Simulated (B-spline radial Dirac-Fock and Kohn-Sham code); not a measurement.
# Pa⁸¹⁺: scattering cross sections and density moments

System: the Pa⁸¹⁺ ion in the configuration 1s2 2s2 2p6.

Model: Dirac-Fock densities. Program: a radial finite-basis atomic code.

```
Sum of ⟨r⟩                          : 0.4551 bohr
Sum of ⟨r²⟩                         : 0.02857 bohr²
Sum of ⟨1/r⟩                        : 454.60 per bohr
Langevin diamagnetic susceptibility : -0.0226 × 10⁻⁶ cm³/mol
Lamb shielding (α²/3)Σ⟨1/r⟩         : 8069 ppm
```

Coherent scattering is the Thomson cross section weighted by f₀², without anomalous dispersion; incoherent scattering is Klein-Nishina weighted by S. The Lamb formula is the non-relativistic shielding expression. Electron correlation is left out. A dash stands where the photon energy is too low for the impulse approximation behind that column.

```tsv
hν (keV)	coherent (b)	incoherent (b)	incoherent per electron (b)
1	66.52	–	–
5	66.30	–	–
8.0478	65.94	–	–
20	63.04	–	–
30	59.11	–	–
50	49.00	–	–
200	10.06	2.563	0.256
500	2.247	2.456	0.246
```

Incoherent scattering overtakes coherent scattering between 200 and 500 keV.

Values without a named source are computed, but for edge energies of neutral atoms, which are taken from tables.
